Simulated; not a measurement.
Relaxation of a periodic cell of 17 atoms, Si$_{16}$F (host Si, host structure diamond, interstitial F), cell charge -1, to a largest force component of 0.03 eV/Å in at most 60 steps.

Method: DFT PBE, scalar-relativistic, plane waves, PAW. Settings: PAW set soft_1, cutoff 420 eV, k mesh 2x2x2, gaussian smearing 0.02 eV, no spin polarisation.

```xyz
17
Lattice="0.0000 5.4300 5.4300 5.4300 0.0000 5.4300 5.4300 5.4300 0.0000" Properties=species:S:1:pos:R:3:forces:R:3
Si 0.000 0.000 0.000 -0.11 0.10 -0.10
Si 1.357 1.357 1.357 0.14 -0.08 0.13
Si 2.715 2.715 0.000 -0.14 0.15 -0.09
Si 4.072 4.072 1.357 0.09 -0.15 0.15
Si 2.715 0.000 2.715 0.51 0.53 0.53
Si 4.072 1.357 4.072 -0.43 0.46 -0.45
Si 5.430 2.715 2.715 -0.58 -0.54 0.54
Si 6.787 4.072 4.072 -0.53 0.50 0.63
Si 0.000 2.715 2.715 -0.08 0.14 -0.13
Si 1.357 4.072 4.072 0.14 -0.13 0.08
Si 2.715 5.430 2.715 -0.14 0.09 -0.15
Si 4.072 6.787 4.072 0.09 -0.10 0.10
Si 2.715 2.715 5.430 0.51 -0.54 -0.54
Si 4.072 4.072 6.787 0.58 0.49 -0.49
Si 5.430 5.430 5.430 0.47 -0.44 0.45
Si 6.787 6.787 6.787 -0.53 -0.64 -0.50
F 7.414 8.833 7.451 0.01 0.17 -0.14
```

Where does it end, and by what steps?

The forces met the threshold. The force dipped under the threshold on the way, but the program's further checks kept it going. Limits of this set-up: charged cell in a uniform background, uncorrected. After 8 steps the energy has fallen by 0.908 eV; F17 moved furthest, 1.06 Å.

```
step  energy less start (eV)  largest force component (eV/Å)  accepted
   0                  0.0000                           0.635       yes
   1                 -0.1637                           0.252       yes
   2                 -0.1947                           0.275       yes
   3                 -0.3069                           0.497       yes
   4                 -0.4560                           0.748       yes
   5                 -0.5916                           0.896       yes
   6                 -0.8273                           0.447       yes
   7                 -0.9080                           0.017       yes
   8                 -0.9080                           0.016       yes
```

```xyz
17
Lattice="0.0000 5.4300 5.4300 5.4300 0.0000 5.4300 5.4300 5.4300 0.0000" Properties=species:S:1:pos:R:3
Si 0.036 -0.038 0.038
Si 1.396 1.328 1.398
Si 2.738 2.690 0.050
Si 4.100 4.032 1.398
Si 2.757 -0.037 2.759
Si 4.111 1.316 4.113
Si 5.463 2.670 2.759
Si 6.821 4.036 4.123
Si 0.049 2.689 2.741
Si 1.396 4.032 4.102
Si 2.738 5.380 2.740
Si 4.106 6.751 4.108
Si 2.757 2.670 5.466
Si 4.121 4.035 6.824
Si 5.474 5.382 5.477
Si 6.821 6.737 6.824
F 6.828 9.460 6.830
```

The run took 65 s on 1 thread of Arm Neoverse V1, with other jobs on the host, peak memory 0.53 GiB.
